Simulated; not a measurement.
`NB(Cl)Cl` + `C#C` → `C#CB(Cl)Cl` + NH₃  (formal exchange of groups at a B–N bond)

Computed with an electronic-structure code on PBE0-D4/def2-TZVP structures; ΔE is electronic, products minus reactants. CBS: MP2 limit from def2 TZ/QZ plus the TZ coupled-cluster correction, frozen cores. This one scheme is used for every species. One conformer a species, not always the lowest.

```tsv
species	HF/def2-SVP energy (Eh)
`NB(Cl)Cl`	-999.09293
`C#C`	-76.76245
`C#CB(Cl)Cl`	-1019.66955
NH₃	-56.14875
```

Problem. Work out ΔE.

Solution. ΔE = (-1019.66955) + (-56.14875) − (-999.09293) − (-76.76245) = 0.03708 Eh = +23.3 kcal/mol. CCSD(T)/CBS gives +19.0 kcal/mol.

Largest T1 diagnostic among the species: 0.013.

In def2-TZVPP, CCSD(T) changes the Hartree–Fock value by −2.8 kcal/mol (the triples alone add −0.8 kcal/mol) and MP2 changes it by −3.4 kcal/mol. From r2SCAN to r2SCAN0 (25 % exact exchange), in def2-TZVPP and without D4, ΔE moves by +1.3 kcal/mol. At CCSD(T), def2-SVP lies +1.9 kcal/mol from the extrapolated value and def2-TZVPP −0.2 kcal/mol.

Wall times of runs on species here (4 to 6 atoms): CCSD(T)/def2-SVP single point (4 runs), 0.25 to 2.2 s each; PBE0-D4/def2-TZVP vibrational analysis (4 runs), 6 to 63 s each. They ran on 2 to 4 threads of AMD EPYC 7R13 or Intel Xeon Platinum 8259CL (where recorded). Some hosts were shared with other jobs. The program was a development build.
